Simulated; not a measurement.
The numbers below are computed, except where a source is named.
Kinetic energies: the exact non-interacting value of the Kohn-Sham orbitals and orbital-free approximations, as 100 (|E| - |E exact|)/|E exact|, negative where the magnitude is too small. Species: Es26+ [Xe] 4f14 5d5; Be [He] 2s2. Code: a radial shooting solver on a logarithmic mesh with Libxc functionals. Model: non-relativistic Kohn-Sham, exchange-only LDA, spin-polarised, spherical densities, point nucleus. Every spin shell is full or empty, so the densities are truly spherical. Functionals are evaluated on that one density, not self-consistently.

functional	Es26+	Be
exact (hartree)	30268.9	14.2233
Thomas-Fermi	-4.33	-10.24
von Weizsacker	-66.70	-6.44
TF + vW	+28.96	+83.31
TF + vW/5	+2.33	+8.47
LC94	+0.05	+0.11
APBEK	+0.06	+0.12
revAPBEK	+0.19	+0.95
Thakkar	-0.81	+0.36
LKT	+14.90	+54.31
PG1	+11.60	+46.88
DePristo-Kress	-0.18	-1.36
Ernzerhof	-0.43	+2.25

Time and hardware: of two timed runs behind this, the shorter took 0.12 s of wall time and the longer 0.36 s, on one thread (processor not recorded).
